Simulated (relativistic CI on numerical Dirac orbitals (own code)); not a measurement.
# Energy levels of Rf LII

Calculated at this level of theory: Dirac-Coulomb-Breit CI, orbitals from a KLI potential per configuration, model QED, unscaled Slater integrals (own radial code, finite nucleus).

CI space (outside the closed core [Ar] 3d10): 4s2.4p6.4d10.4f7, 4s2.4p6.4d9.4f8, 4s2.4p6.4d10.4f6.5s, 4s2.4p5.4d10.4f8, 4s2.4p6.4d10.4f6.5p, 4s2.4p6.4d10.4f5.5s2, 4s.4p6.4d10.4f8, 4s2.4p6.4d10.4f6.6s, 4p6.4d10.4f9, 4p6.4d10.4f7.5s2. Levels of other configurations are missing.

The lowest level is 4s2.4p6.4d10.4f7 4D°_7/2, with 21 % of that term; Hund's rules for 4s2.4p6.4d10.4f7 give 8S° with J = 7/2, of which the calculation keeps J, while another term leads.

```tsv
No.	Configuration	Term	J	E (eV)	%	Lifetime (s)	jj configuration (%)
1	4s2.4p6.4d10.4f7	4D°	7/2	0.0000	21		4f7/2 (91)
2	4s2.4p6.4d10.4f7	6P°	7/2	19.2239	23	5.29e-06	4f5/2^5 4f7/2^2 (81)
3	4s2.4p6.4d10.4f7	4H°	9/2	26.5183	23	6.86e-06	4f5/2^5 4f7/2^2 (97)
4	4s2.4p6.4d10.4f7	4F°	5/2	26.5454	20	3.40e-06	4f5/2^5 4f7/2^2 (95)
5	4s2.4p6.4d10.4f7	4K°	17/2	28.2504	29		4f5/2^5 4f7/2^2 (96)
6	4s2.4p6.4d10.4f7	2H°	11/2	30.9605	19	1.48e-03	4f5/2^5 4f7/2^2 (94)
7	4s2.4p6.4d10.4f7	4D°	7/2	30.9678	15	3.56e-05	4f5/2^5 4f7/2^2 (87)
8	4s2.4p6.4d10.4f7	2I°	13/2	31.7716	23	3.07e-01	4f5/2^5 4f7/2^2 (95)
9	4s2.4p6.4d10.4f7	4S°	3/2	32.8427	20	3.52e-04	4f5/2^5 4f7/2^2 (84)
10	4s2.4p6.4d10.4f7	2G°	9/2	33.6080	17	6.15e-05	4f5/2^5 4f7/2^2 (94)
11	4s2.4p6.4d10.4f7	4I°	15/2	34.8189	21	6.12e-04	4f5/2^5 4f7/2^2 (90)
12	4s2.4p6.4d10.4f7	4H°	11/2	37.5871	20	3.79e-04	4f5/2^5 4f7/2^2 (91)
13	4s2.4p6.4d10.4f7	4D°	5/2	38.0641	20	3.41e-05	4f5/2^5 4f7/2^2 (87)
14	4s2.4p6.4d10.4f7	4H°	13/2	39.7322	20	7.92e-04	4f5/2^5 4f7/2^2 (91)
15	4s2.4p6.4d10.4f7	4F°	7/2	40.7696	21	2.56e-05	4f5/2^5 4f7/2^2 (83)
16	4s2.4p6.4d10.4f7	4D°	3/2	42.1736	31	7.87e-05	4f5/2^5 4f7/2^2 (81)
17	4s2.4p6.4d10.4f7	8S°	7/2	43.8293	28	2.43e-06	4f5/2^4 4f7/2^3 (68)
18	4s2.4p6.4d10.4f7	4D°	1/2	44.7285	59	2.53e-03	4f5/2^5 4f7/2^2 (82)
19	4s2.4p6.4d10.4f7	2G°	9/2	45.1842	22	1.88e-04	4f5/2^5 4f7/2^2 (85)
20	4s2.4p6.4d10.4f7	6D°	9/2	49.2334	26	3.48e-06	4f5/2^4 4f7/2^3 (95)
21	4s2.4p6.4d10.4f7	6I°	17/2	50.5739	34	5.12e-06	4f5/2^4 4f7/2^3 (95)
22	4s2.4p6.4d10.4f7	6P°	5/2	51.3370	27	2.43e-06	4f5/2^4 4f7/2^3 (77)
23	4s2.4p6.4d10.4f7	6I°	11/2	51.8285	37	5.09e-06	4f5/2^4 4f7/2^3 (92)
24	4s2.4p6.4d10.4f7	2F°	5/2	52.1915	32	9.73e-06	4f5/2^5 4f7/2^2 (52)
25	4s2.4p6.4d10.4f7	6D°	7/2	52.9890	27	3.58e-06	4f5/2^4 4f7/2^3 (87)
26	4s2.4p6.4d10.4f7	6I°	15/2	53.2801	33	6.75e-06	4f5/2^4 4f7/2^3 (87)
27	4s2.4p6.4d10.4f7	6I°	13/2	53.4374	39	7.17e-06	4f5/2^4 4f7/2^3 (88)
28	4s2.4p6.4d10.4f7	6D°	3/2	54.8969	17	2.41e-06	4f5/2^4 4f7/2^3 (94)
29	4s2.4p6.4d10.4f7	2O°	23/2	54.9134	43		4f5/2^4 4f7/2^3 (99)
30	4s2.4p6.4d10.4f7	4N°	19/2	55.0085	31	1.21e-05	4f5/2^4 4f7/2^3 (99)
31	4s2.4p6.4d10.4f7	6D°	1/2	56.1302	50	3.80e-06	4f5/2^4 4f7/2^3 (88)
32	4s2.4p6.4d10.4f7	4H°	13/2	56.5716	30	5.34e-06	4f5/2^4 4f7/2^3 (97)
33	4s2.4p6.4d10.4f7	4G°	9/2	57.0771	24	5.28e-06	4f5/2^4 4f7/2^3 (94)
34	4s2.4p6.4d10.4f7	4K°	11/2	57.1839	24	3.54e-06	4f5/2^4 4f7/2^3 (96)
35	4s2.4p6.4d10.4f7	6G°	7/2	57.2859	30	2.42e-06	4f5/2^4 4f7/2^3 (96)
36	4s2.4p6.4d10.4f7	4N°	21/2	57.8876	30	4.02e-03	4f5/2^4 4f7/2^3 (97)
37	4s2.4p6.4d10.4f7	6P°	3/2	58.1969	31	4.62e-06	4f5/2^4 4f7/2^3 (74)
38	4s2.4p6.4d10.4f7	4L°	15/2	58.7412	30	6.65e-06	4f5/2^4 4f7/2^3 (94)
39	4s2.4p6.4d10.4f7	4H°	11/2	58.9857	34	7.28e-06	4f5/2^4 4f7/2^3 (97)
40	4s2.4p6.4d10.4f7	2F°	5/2	59.2582	21	5.30e-06	4f5/2^4 4f7/2^3 (85)
41	4s2.4p6.4d10.4f7	6G°	9/2	60.1718	19	5.15e-06	4f5/2^4 4f7/2^3 (93)
42	4s2.4p6.4d10.4f7	6G°	11/2	60.7944	22	4.91e-06	4f5/2^4 4f7/2^3 (93)
43	4s2.4p6.4d10.4f7	4G°	7/2	60.9553	35	7.20e-06	4f5/2^4 4f7/2^3 (94)
44	4s2.4p6.4d10.4f7	4K°	15/2	61.0411	28	6.94e-06	4f5/2^4 4f7/2^3 (98)
45	4s2.4p6.4d10.4f7	6F°	5/2	61.2248	20	3.72e-06	4f5/2^4 4f7/2^3 (91)
46	4s2.4p6.4d10.4f7	2I°	13/2	61.3588	16	8.46e-06	4f5/2^4 4f7/2^3 (93)
47	4s2.4p6.4d10.4f7	4I°	15/2	61.5423	25	1.10e-05	4f5/2^4 4f7/2^3 (97)
48	4s2.4p6.4d10.4f7	2H°	9/2	61.8479	35	1.08e-05	4f5/2^4 4f7/2^3 (95)
49	4s2.4p6.4d10.4f7	2L°	17/2	62.2776	34	1.09e-04	4f5/2^4 4f7/2^3 (95)
50	4s2.4p6.4d10.4f7	2M°	19/2	62.3402	31	1.40e-04	4f5/2^4 4f7/2^3 (98)
51	4s2.4p6.4d10.4f7	2I°	13/2	62.9708	43	3.87e-05	4f5/2^4 4f7/2^3 (97)
52	4s2.4p6.4d10.4f7	4L°	17/2	63.2210	36	1.30e-05	4f5/2^4 4f7/2^3 (98)
53	4s2.4p6.4d10.4f7	4D°	3/2	63.4825	28	5.26e-06	4f5/2^4 4f7/2^3 (85)
54	4s2.4p6.4d10.4f7	4H°	9/2	63.6395	28	5.14e-06	4f5/2^4 4f7/2^3 (95)
55	4s2.4p6.4d10.4f7	4H°	11/2	63.8910	27	8.07e-06	4f5/2^4 4f7/2^3 (92)
56	4s2.4p6.4d10.4f7	4H°	13/2	64.0042	19	9.72e-06	4f5/2^4 4f7/2^3 (92)
57	4s2.4p6.4d10.4f7	4F°	7/2	64.4076	22	7.17e-06	4f5/2^4 4f7/2^3 (89)
58	4s2.4p6.4d10.4f7	4D°	1/2	65.0279	56	3.91e-05	4f5/2^4 4f7/2^3 (87)
59	4s2.4p6.4d10.4f7	4G°	5/2	65.0932	41	2.07e-05	4f5/2^4 4f7/2^3 (87)
60	4s2.4p6.4d10.4f7	4D°	3/2	65.2844	31	6.37e-06	4f5/2^4 4f7/2^3 (79)
61	4s2.4p6.4d10.4f7	4H°	7/2	65.6961	25	7.32e-06	4f5/2^4 4f7/2^3 (91)
62	4s2.4p6.4d10.4f7	2I°	11/2	66.9467	24	9.53e-06	4f5/2^4 4f7/2^3 (91)
63	4s2.4p6.4d10.4f7	4D°	5/2	67.1878	41	8.95e-06	4f5/2^4 4f7/2^3 (94)
64	4s2.4p6.4d10.4f7	2I°	13/2	67.2993	20	5.79e-06	4f5/2^4 4f7/2^3 (93)
65	4s2.4p6.4d10.4f7	2G°	7/2	67.5425	34	6.12e-06	4f5/2^4 4f7/2^3 (87)
66	4s2.4p6.4d10.4f7	4K°	15/2	67.7028	29	1.44e-05	4f5/2^4 4f7/2^3 (96)
67	4s2.4p6.4d10.4f7	4L°	17/2	68.7244	29	7.67e-05	4f5/2^4 4f7/2^3 (92)
68	4s2.4p6.4d10.4f7	4G°	9/2	68.7505	32	1.17e-05	4f5/2^4 4f7/2^3 (91)
69	4s2.4p6.4d10.4f7	2M°	19/2	69.6888	39	8.49e-05	4f5/2^4 4f7/2^3 (89)
70	4s2.4p6.4d10.4f7	4G°	11/2	70.8248	30	1.14e-05	4f5/2^4 4f7/2^3 (91)
```

Energies count from the lowest computed level; ° marks odd parity; lifetimes are radiative, by E1, M1, E2, M2 decay to levels of this space only; some are left blank where a channel outside the calculation adds to the decay or the decay crosses a small, uncertain gap. Filled j subshells are mostly left out of the jj labels.

The mean weight of the leading LS term, summed over parents, in these 70 levels is 29 %, and that of the leading jj configuration (from the same eigenvectors) 90 %, so jj coupling describes them better and the LS labels are nominal.

At this charge energies of transitions that change n are usually good to better than 1 %, and those within a shell (Δn = 0) to a few per cent.

LS names give the leading component of a level, which can be under half, so a name can repeat, a term be missing and a line seem to break the LS rules.

Time and hardware: the calculation behind this took 15 s of wall time on one thread (processor not recorded).
